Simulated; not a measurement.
Reaction (formal exchange of groups at a Te–Si bond): `N[SiH2][TeH]` + `C#CN` → `NC#C[TeH]` + `N[SiH3]`

Program: an electronic-structure code. Geometries: PBE0-D4/def2-TZVP. ΔE: electronic, gas phase. CCSD(T)/CBS adds triple-zeta CCSD(T) − MP2 to the extrapolated MP2 energy (def2 sets, frozen cores). This one scheme is used for every species. Functionals use def2-TZVPP. B3LYP here is the variant with VWN-RPA as its local correlation; programs differ in this. HSE06 is defined as in plane-wave codes. Elements past krypton have def2 core potentials. For Te outer-core shells are correlated without core-valence functions, which leaves a few kJ/mol of doubt a bond. One conformer a species, not always the lowest.

Is it downhill or uphill in electronic energy at CCSD(T)/CBS, and by how much? (Estimate.)

Computed: Uphill: ΔE = +87.0 kJ/mol.

What do these levels give: revPBE-D4, HSE06-D4, B3LYP, LC-ωPBE, CCSD/def2-SVP, MP2/CBS(def2)? (Estimate.)

The calculation gave: revPBE-D4 82.9, HSE06-D4 87.9, B3LYP 79.6, LC-ωPBE 82.7, CCSD/def2-SVP 85.5, MP2/CBS(def2) 89.3 kJ/mol.

Largest T1 diagnostic among the species: 0.013.

Leaving LDA and LC-ωPBE aside and taking each functional with its dispersion term where it has one, the values, not all of them listed here, spread over 14.4 kJ/mol, from B97M-V to r2SCAN0-D4. From BLYP to BHLYP (50 % exact exchange), in def2-TZVPP and without D4, ΔE moves by +5.5 kJ/mol.

Wall-clock times of runs on species here (6 to 8 atoms): HSE06-D4/def2-TZVPP single point, 0.6 s on 2 threads; PBE0-D4/def2-TZVP vibrational analysis (4 runs), 15 s to 1.9 min each on 2 to 4 threads. They ran on Arm Neoverse V1 or Arm Neoverse V2 (where recorded). Some hosts were shared, so the times are rough. The program was a development build.
